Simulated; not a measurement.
Reactions of C$_{3}$H$_{8}$BF (`CCB(C)F`).

Computed with an electronic-structure code on PBE0-D4/def2-TZVP structures; ΔE is electronic, products minus reactants. CCSD(T)/CBS adds triple-zeta CCSD(T) − MP2 to the extrapolated MP2 energy (def2 sets, frozen cores). This one scheme is used for every species. DFT in def2-TZVPP. For Ga, Ge, Se outer-core shells are correlated without core-valence functions, which leaves a few kJ/mol of doubt a bond. Scalar relativity is left out up to krypton. Each species was taken in one conformer, which may not be the lowest.

```
                                                       reaction  B2PLYP (eV)  HF/CBS(def2) (eV)
              `CCB(C)F` + `C=CC(=N)F` → `C=CB(F)CC` + `CC(=N)F`         0.12               0.04
          `CCB(C)F` + `O[CH2][ZnH]` → `CB(O)F` + `CC[CH2][ZnH]`        -2.21              -2.23
               `CCB(C)F` + `[OH][GeH]` → `C[O][GeH]` + `CB(C)F`         0.38               0.35
`CCB(C)F` + `B[CH2][GaH][CH3]` → `BCB(C)F` + `C[CH2][GaH][CH3]`         0.32               0.29
                         `CCB(C)F` + H₂Se → `CB(F)[SeH]` + `CC`        -0.70              -0.63
                            `CCB(C)F` + `CC` → `CCB(F)CC` + CH₄         0.04               0.07
                    `CCB(C)F` + `C=C=CO` → `C=C=COC` + `CB(C)F`         0.26               0.25
                             `CCB(C)F` + CH₃OH → `CCOC` + `CBF`         0.67               0.59
            `CCB(C)F` + `B[SiH2]C=N` → `BB(C)CC` + `N=C[SiH2]F`         0.17               0.14
                        `CCB(C)F` + `CBOC` → `CB(C)F` + `CBOCC`        -0.24              -0.23
```

Give the CCSD(T)/CBS values in the same order. (Estimate.)

The program gave: 0.10, -2.23, 0.44, 0.31, -0.69, 0.01, 0.30, 0.73, 0.14, -0.23 eV.

Largest T1 diagnostic: 0.016, for `C[O][GeH]`.

Wall times of runs on species here (3 to 16 atoms): PBE0-D4/def2-TZVPP single point (28 runs), 0.25 to 4.7 s each; PBE0-D4/def2-TZVP relaxation (28 runs), 0.85 s to 2.6 min each; CCSD(T)/def2-TZVPP single point (26 runs), 0.55 s to 19 min each; PBE0-D4/def2-TZVP vibrational analysis (22 runs), 1.7 s to 5.2 min each. They ran on 2 to 4 threads of various AMD EPYC, Arm Neoverse and Intel Xeon processors (where recorded). Some hosts were shared with other jobs. The program was a development build.
